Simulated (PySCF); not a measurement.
## Static response to an electric field

Cu(py)H, C₅H₆CuN (singlet state).
Structure used (PBE0-D3(BJ)/def2-SVP), in Å, numbered top down from 1:
```
atom  x, y, z in Å
Cu1   -0.0187    0.0026   -2.8769
N2    -0.0014   -0.0034   -0.9302
C3     0.7872   -0.8494   -0.2528
C4     0.8258   -0.8852    1.1359
C5     0.0154   -0.0080    1.8522
C6    -0.8041    0.8711    1.1485
C7    -0.7820    0.8401   -0.2407
H8     1.4069   -1.5195   -0.8536
H9     1.4849   -1.5931    1.6420
H10    0.0222   -0.0096    2.9444
H11   -1.4569    1.5770    1.6649
H12   -1.4089    1.5125   -0.8320
H13   -0.0399    0.0128   -4.3796
```

Level: CAM-B3LYP/def2-SVPD (PySCF), static field, nuclei fixed, core orbitals frozen in the response. The polarisability tensor in these axes (au):

```
x    79.62 -16.90   0.28
y   -16.90  82.13   0.00
z     0.28   0.00 120.86
```

Question: What are the eigenvalues, a third of the trace, and Δα (Δα² = ½Σ(αi − αj)² over the three pairs)?

Answer: Principal values 63.93, 97.82 and 120.87 au; mean 94.21 au = 13.96 Å³ = 15.53 × 10⁻⁴⁰ C²·m²/J; Δα = 49.60 au (53 % of the mean).

Question: What is the dipole moment, and where does it point?

Answer: (0.08, -0.03, 8.27) D, 8.27 D in size, pointing from the negative to the positive side. Measured along this direction, the outermost atoms are H13 at the negative end and H10 at the positive end.

Question: Find the Langevin capture rate constant for NO+ (29.998 u) meeting this molecule (142.980 u), k = 2.342 × 10⁻⁹ cm³/s × √(α in Å³ / reduced mass in u).

Answer: The reduced mass is 24.80 u, so k = 1.76 × 10⁻⁹ cm³/s. The formula leaves out the permanent dipole, which adds to the capture rate.

Question: What would n − 1 = 2πNα be for an ideal gas of these molecules at 273.15 K and 1 atm, electronic part alone?

Answer: N = p/kT = 2.6868 × 10¹⁹ cm⁻³, so n − 1 = 2π × N × 13.96 × 10⁻²⁴ cm³ = 2357 × 10⁻⁶ at long wavelengths, for an ideal gas.

Question: In a dilute gas of rigid molecules at 273 K, how does the orientational term μ²/3kT compare with the electronic polarisability?

Answer: In Gaussian units μ²/3kT = 604.97 Å³ against 13.96 Å³, a ratio of 43.34; the Debye molar polarisation (4π/3)N_A(α + μ²/3kT) is 1561.3 cm³/mol, leaving out the vibrational part.

Geometry: PBE0-D3(BJ)/def2-SVP; no solvent, vibrations or thermal averaging.

The TDDFT CAM-B3LYP/def2-SVPD run behind this (13 atoms in its input) took 77 s on one thread of Arm Neoverse V1, with a peak memory of 1 GiB. The host was shared, so the time is rough.
